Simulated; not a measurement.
Ts, configuration [Rn] 5f14 6d10 7s2 7p5 (a chosen configuration; the ground configuration is not known).

Method: scalar-relativistic Kohn-Sham, LDA (Slater exchange, Perdew-Wang correlation), spin-polarised, spherical densities, finite nucleus; open shells are filled with parallel spins first (spin-orbit coupling, left out, can overturn this in heavy ions); Fermi nuclear charge, rms radius 6.13 fm (estimated from 0.836 A^(1/3) + 0.57 fm); computed with a radial shooting solver on a logarithmic mesh with Libxc functionals.

Energy parts (eV):
| part | energy |
|---|---|
| total | -1438486.09 |
| kinetic | 1986954.54 |
| electron-nucleus | -3908331.56 |
| Hartree | 502445.54 |
| exchange-correlation | -19554.60 |

Orbitals (lengths in bohr, moments of r in powers of bohr):
orbital  occ.  eigenvalue (eV)      <r^4>   <1/r>
1s up       1        -217117.1  4.642e-08   211.5
1s down     1        -217117.1  4.642e-08   211.5
2s up       1        -45239.77  5.459e-06   49.85
2s down     1        -45239.76  5.459e-06   49.85
2p up       3        -32816.05  7.370e-06   33.37
2p down     3        -32816.04  7.370e-06   33.37
3s up       1        -12268.56  0.0001971   17.49
3s down     1        -12268.55  0.0001971   17.49
3p up       3        -8975.969  0.0003178   13.09
3p down     3        -8975.962  0.0003178   13.09
3d up       5        -7162.118  0.0002613   11.66
3d down     5        -7162.112  0.0002613   11.66
4s up       1        -3594.968   0.003655   7.608
4s down     1        -3594.959   0.003655   7.608
4p up       3        -2531.828   0.006347   5.982
4p down     3        -2531.819   0.006347   5.982
4d up       5        -1843.787   0.007755   5.320
4d down     5        -1843.778   0.007755   5.320
4f up       7        -1229.137   0.006841   4.944
4f down     7        -1229.128   0.006841   4.944
5s up       1        -985.0817    0.05079   3.627
5s down     1        -985.0663    0.05079   3.627
5p up       3        -625.7932    0.09763   2.894
5p down     3        -625.7772    0.09763   2.894
5d up       5        -370.3904     0.1623   2.478
5d down     5        -370.3710     0.1623   2.478
5f up       7        -140.2537     0.3249   2.067
5f down     7        -140.2289     0.3249   2.067
6s up       1        -206.5600     0.7773   1.696
6s down     1        -206.5217     0.7772   1.696
6p up       3        -103.3630      1.940   1.300
6p down     3        -103.3172      1.937   1.300
6d up       5         -31.4045      6.676  0.9615
6d down     5         -31.2805      6.598  0.9634
7s up       1         -24.9682      22.50  0.6925
7s down     1         -24.6476      22.27  0.6951
7p up       3          -6.5648      137.0  0.4441
7p down     2          -6.1334      143.5  0.4423

The highest occupied level is 7p down at -6.133 eV. The electron density at the nucleus is 6.484e+07 e/bohr^3 (large components only). Summed over all electrons, <r^2> = 97.24 bohr^2, which gives a Langevin (diamagnetic) susceptibility term of -77 x 10^-6 cm^3/mol. The spin density at the nucleus is -49.64 e/bohr^3 (1s -2.23, 2s 0.91, 3s 0.48, 4s 0.02, 5s 0.05, 6s -0.96, 7s -47.90).

Time and hardware: the calculation behind this took 0.46 s of wall time on one thread (processor not recorded).
